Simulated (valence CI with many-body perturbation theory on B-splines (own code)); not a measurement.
**Which ion has this spectrum?**

A relativistic CI+MBPT calculation for an atom or ion with 42 electrons gives these levels (cm⁻¹):

| J | Parity | E | g |
| --- | --- | --- | --- |
| 4 | even | 0 | 1.20 |
| 2 | even | 48475 | 1.21 |
| 0 | even | 172330 |  |
| 3 | even | 1516491 | 1.29 |
| 4 | even | 1517033 | 1.18 |
| 1 | even | 1546679 | 1.18 |
| 5 | even | 1566115 | 1.12 |
| 6 | even | 1568668 | 1.09 |
| 2 | even | 1609094 | 1.01 |
| 3 | even | 1619666 | 1.07 |
| 0 | even | 1663379 |  |
| 1 | even | 1704579 | 1.30 |
| 4 | even | 1706503 | 1.05 |
| 3 | even | 1711170 | 1.05 |

The energies are calculated, and their last digits are not significant.

Task: Which is it?
A. Ts75+
B. Fl72+
C. Lv74+
D. Mc73+

Result: A. Ts75+, ground level (4d3/2^4 4d5/2^2) J=4.

The calculation behind this took 14 min of wall time on one thread of Intel Xeon at 2.3 GHz. The host was shared with other jobs.
